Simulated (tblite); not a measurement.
Species: C8H9F.
SMILES with atom numbers: `[CH2:1]=[C:2]1[CH2:3][C@H:4]([F:5])[C:6](=[CH2:7])[C:8]1=[CH2:9]` (hydrogens: H10, H11 on C1; H12, H13 on C3; H14 on C4; H15, H16 on C7; H17, H18 on C9)

Structure used (GFN2-xTB), in Å, numbered top down from 1:
```xyz
18
C8H9F angstrom
C     -2.3196    0.8815   -0.2317
C     -1.1780    0.2242   -0.0735
C     -1.0542   -1.2762   -0.0328
C      0.4134   -1.5492   -0.3620
F      0.8905   -2.6564    0.3091
C      1.1424   -0.2852    0.0338
C      2.4362   -0.2361    0.3227
C      0.1627    0.8063    0.0752
C      0.4475    2.1012    0.2233
H     -2.3628    1.9557   -0.2559
H     -3.2553    0.3608   -0.3407
H     -1.7457   -1.7740   -0.7110
H     -1.2499   -1.6363    0.9812
H      0.5595   -1.7645   -1.4298
H      2.9188    0.6750    0.6293
H      3.0483   -1.1203    0.2780
H     -0.3232    2.8505    0.2568
H      1.4608    2.4492    0.3163
```

Computed with GFN2-xTB (tblite): harmonic, unscaled wavenumbers at the GFN2-xTB geometry, gas phase. This tight-binding method is rough: wavenumbers can miss measured ones by several per cent, in bad cases by 10 to 20. One conformer, not necessarily the lowest.

Harmonic wavenumbers (cm⁻¹): 47.5, 71.0, 232.2, 278.6, 304.4, 320.5, 357.7, 449.2, 502.1, 511.0, 542.9, 625.0, 675.5, 723.8, 753.5, 763.8, 853.6, 874.0, 886.3, 896.8, 901.3, 946.1, 969.0, 1035.6, 1085.5, 1123.4, 1136.4, 1209.0, 1235.3, 1254.8, 1274.8, 1305.7, 1379.5, 1406.2, 1424.7, 1455.0, 1661.5, 1689.5, 1715.4, 2885.0, 2964.8, 3011.2, 3114.1, 3114.3, 3119.8, 3139.2, 3141.2, 3144.9.

A = 2457, B = 1566, C = 983.1 MHz; mass 124.069 u (most abundant isotopes); point group C1, symmetry number 1.

Zero-point energy?

½Σν̃ = 31256 cm⁻¹ = 373.91 kJ/mol.

What is S at 200 K and 1 bar for an ideal gas of classical rigid rotors and harmonic oscillators?

Translation 160.68, rotation 115.65, vibration 55.57: S = 331.9 J/(mol K).

And Cp and H(200 K) − H(0)?

Cp = 102.71 J/(mol K), of which vibrations give 69.45 (their classical limit is 48 R = 399.1); H(200 K) − H(0) = 12.82 kJ/mol without the zero-point energy, 6.17 from vibrations.

Which modes carry the vibrational entropy at 200 K?

47.5 cm⁻¹: 17.28; 71.0 cm⁻¹: 13.99; 232.2 cm⁻¹: 4.95; 278.6 cm⁻¹: 3.80; 304.4 cm⁻¹: 3.28; 320.5 cm⁻¹: 3.00 J/(mol K); the other 42 give 9.27 together.

What must be added to the electronic energy to get the Gibbs energy at 200 K and 1 bar?

ZPE + [H(200 K) − H(0)] − T·S = 373.91 + 12.82 − 66.38 = 320.35 kJ/mol.

Blend soft modes into free rotors: weight 1/[1 + (100 cm⁻¹/ν̃)⁴] for the oscillator and the rest for a rotor with moment μB/(μ + B), μ = h/(8π²ν), B = 10⁻⁴⁴ kg m². What vibrational entropy results?

50.22 J/(mol K) in place of 55.57, which changes −T·S at 200 K by +1.07 kJ/mol.

How do the functions run with temperature in this model?

| T (K) | S (J/(mol K)) | Cp (J/(mol K)) | H − H(0) (kJ/mol) | G − H(0) (kJ/mol) | ln q(vib) |
| --- | --- | --- | --- | --- | --- |
| 150 | 305.7 | 81.1 | 8.23 | -37.61 | 2.07 |
| 250 | 357.3 | 125.6 | 18.53 | -70.79 | 3.93 |
| 298.15 | 381.3 | 147.8 | 25.11 | -88.57 | 4.90 |
| 400 | 431.0 | 191.4 | 42.44 | -129.95 | 7.07 |
| 600 | 521.6 | 255.5 | 87.59 | -225.39 | 11.55 |
| 900 | 637.4 | 314.2 | 173.84 | -399.82 | 18.18 |

q(vib) and H(0) count from the zero-point level.

Hindered rotation and anharmonicity are outside this model. Other conformers, if any are populated, would add a mixing term that is left out. The structure is chiral; the term R ln 2 for an equal mix with its mirror image is left out.

The GFN2-xTB harmonic vibrations run behind this (18 atoms in its input) took 2.6 s of wall time on one thread of Intel Xeon at 2.5 GHz. The host was shared with other jobs.
